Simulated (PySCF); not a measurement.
Compound: ZnCl2(NMe3)2, C6H18Cl2N2Zn (singlet state).
Structure used (PBE0-D3(BJ)/def2-SVP), in Å, numbered top down from 1:
```
atom  x, y, z in Å
Zn1    0.9524    0.0266    0.6059
Cl2    0.5928    0.1620    2.8026
Cl3    2.8079   -0.0699   -0.6258
N4     0.0034    1.8017   -0.0943
C5    -1.3458    1.9205    0.4521
C6     0.8753    2.8385    0.4686
C7     0.0137    1.8655   -1.5535
H8    -1.7736    2.9216    0.2571
H9    -1.3099    1.7348    1.5350
H10   -2.0022    1.1698   -0.0112
H11    0.8936    2.7355    1.5627
H12    1.8958    2.6949    0.0863
H13    0.5160    3.8480    0.1949
H14    1.0283    1.6425   -1.9141
H15   -0.6741    1.1124   -1.9640
H16   -0.3043    2.8612   -1.9148
N17   -0.0073   -1.8034    0.0961
C18   -0.0292   -1.9944   -1.3522
C19    0.8906   -2.7767    0.7277
C20   -1.3423   -1.8879    0.6815
H21   -0.3450   -3.0203   -1.6181
H22    0.9749   -1.7957   -1.7531
H23   -0.7346   -1.2858   -1.8096
H24    1.8998   -2.6562    0.3092
H25    0.9330   -2.5760    1.8076
H26    0.5374   -3.8106    0.5556
H27   -1.2855   -1.6123    1.7442
H28   -2.0171   -1.1831    0.1746
H29   -1.7634   -2.9055    0.5794
```

The closed-shell ground state was solved at several levels (PySCF, density fitting, gas phase, non-relativistic).

```json
{"level": "B3LYP/pcSseg-1 (pcSseg-2 on Zn)", "basis functions": "347", "total energy (Eh)": "-3048.9705", "HOMO (eV)": "-7.13", "LUMO (eV)": "0.11", "gap (eV)": "7.24", "dipole (D)": "6.64"}
{"level": "B3LYP/def2-SVPD", "basis functions": "392", "total energy (Eh)": "-3048.2517", "HOMO (eV)": "-7.26", "LUMO (eV)": "-0.24", "gap (eV)": "7.02", "dipole (D)": "6.66"}
{"level": "PBE/pcSseg-1 (pcSseg-2 on Zn)", "basis functions": "347", "total energy (Eh)": "-3047.7557", "HOMO (eV)": "-6.06", "LUMO (eV)": "-0.49", "gap (eV)": "5.57", "dipole (D)": "6.46"}
```

Problem. What might PBE0/pcSseg-1 (pcSseg-2 on Zn) (347 basis functions) give for the same quantities?

Solution. Total energy -3047.8999 Eh, HOMO -7.45 eV, LUMO 0.36 eV, gap 7.81 eV, dipole 6.73 D.

Problem. Over all these levels, which gives the widest orbital gap and which the narrowest?

Solution. PBE0/pcSseg-1 (pcSseg-2 on Zn) (global hybrid, 25 % exact exchange) has the widest, 7.81 eV, and PBE/pcSseg-1 (pcSseg-2 on Zn) (GGA) the narrowest, 5.57 eV. The two share the basis. From the narrowest to the widest the HOMO moves by -1.39 eV and the LUMO by +0.85 eV.

Problem. In the pcSseg-1 (pcSseg-2 on Zn) basis, how does the gap go with the fixed share of exact exchange?

Solution. PBE (0 %) 5.57 eV; B3LYP (20 %) 7.24 eV; PBE0 (25 %) 7.81 eV. Each rise in the share widens the gap here.

Problem. How far do the dipole and the HOMO energy spread over the levels?

Solution. The dipole runs from 6.46 to 6.73 D (mean 6.63 D) and the HOMO from -7.45 to -6.06 eV.

Wall time of the runs with 29 atoms in the input: B3LYP/pcSseg-1 Zn:pcSseg-2 NMR shielding, 45 s; PBE/pcSseg-1 Zn:pcSseg-2 NMR shielding, 53 s; PBE0/pcSseg-1 Zn:pcSseg-2 NMR shielding, 60 s; TDDFT B3LYP/def2-SVPD, 1.7 min. They ran on 2 threads of AMD EPYC 9R45. The times give a sense of scale, and aren't a controlled comparison. The hosts were shared with other jobs.
